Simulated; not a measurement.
Es XLIX, 51 electrons, occupied as [Kr] 4d10 4f5 (the NIST ground configuration). All-electron calculation, Dirac Kohn-Sham, BLYP, spin-unpolarised, spherical densities, finite nucleus; open shells fill j = l - 1/2 first; Fermi nuclear charge, rms radius 5.85 fm (estimated from 0.836 A^(1/3) + 0.57 fm). Program: a radial shooting solver on a logarithmic mesh with Libxc functionals.

Normalised radial functions P(r) = r R(r) (large component), r in bohr:

r            4p1/2
0.000647    0.0589
0.0009274   0.0800
0.001329    0.1092
0.001905    0.1506
0.002731    0.2100
0.003883    0.2930
0.005566    0.4123
0.007978    0.5721
0.01143     0.7628
0.01639     0.9355
0.02349     0.9704
0.03367     0.6762
0.04826    -0.0817
0.06917    -1.0481
0.09915    -1.3330
0.1421     -0.1123
0.2021      1.7269
0.2896      2.1738
0.4151      1.0480
0.595       0.1849
0.8529      0.0089

4p1/2: eigenvalue -3609.9 eV, 2 radial nodes at r = 0.0468, 0.145 bohr, <r> = 0.268 bohr, 90 % of the charge inside 0.387 bohr.

The calculation behind this took 0.1 s of wall time on one thread (processor not recorded).
